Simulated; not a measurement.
Ra2+, configuration [Rn].

Method: scalar-relativistic Kohn-Sham, exchange-only r2SCAN, spin-polarised, spherical densities, finite nucleus; meta-GGA in the generalised Kohn-Sham scheme; Fermi nuclear charge, rms radius 5.7211 fm; computed with a radial shooting solver on a logarithmic mesh with Libxc functionals.

Energy parts (eV):
part                   energy
total              -679195.81
kinetic             784579.48
electron-nucleus  -1706729.50
Hartree             254681.86
exchange            -11727.65

Orbitals (lengths in bohr, moments of r in powers of bohr; <r^-3> diverges for s and p1/2; r(90%) holds 90 % of the orbital's charge):
\begin{tabular}{lrrrrrr}
orbital & occ. & eigenvalue (eV) & <r^2> & r(90%) & <r^-3> & <r> \\ \hline
1s & 2 & -104254.9 & 0.0002964 & 0.0269 & - & 0.01457 \\
2s & 2 & -19204.88 & 0.004452 & 0.0954 & - & 0.06119 \\
2p & 6 & -16187.75 & 0.003897 & 0.0922 & 39430 & 0.05640 \\
3s & 2 & -4786.655 & 0.02849 & 0.232 & - & 0.1577 \\
3p & 6 & -3935.547 & 0.03010 & 0.241 & 9422 & 0.1610 \\
3d & 10 & -3142.728 & 0.02503 & 0.226 & 1084 & 0.1463 \\
4s & 2 & -1191.658 & 0.1333 & 0.491 & - & 0.3438 \\
4p & 6 & -911.9157 & 0.1540 & 0.532 & 2412 & 0.3683 \\
4d & 10 & -610.9536 & 0.1698 & 0.569 & 250.6 & 0.3840 \\
4f & 14 & -286.2235 & 0.1774 & 0.605 & 54.22 & 0.3879 \\
5s & 2 & -257.8033 & 0.6026 & 1.04 & - & 0.7344 \\
5p & 6 & -174.4654 & 0.7670 & 1.18 & 520.9 & 0.8265 \\
5d & 10 & -81.7923 & 1.131 & 1.46 & 42.32 & 0.9956 \\
6s & 2 & -46.9456 & 3.203 & 2.42 & - & 1.692 \\
6p & 6 & -28.1185 & 4.792 & 2.98 & 75.78 & 2.066 \\
7s & 0 & -10.4025 & 19.46 & 6.03 & - & 4.155 \\
\end{tabular}

The highest occupied level is 6p at -28.119 eV. For comparison, the ionisation energy in NIST's Atomic Spectra Database is 31 eV (theoretical). In exact Kohn-Sham theory the highest level is minus the ionisation energy, but local and semilocal functionals leave it too shallow, through self-interaction and a potential that decays too fast; potentials with the right tail come closer.

Beside tabulated values, note that scalar-relativistic runs lack spin-orbit coupling.

Timing: the run behind this took 0.36 s of wall time on one thread (processor not recorded).
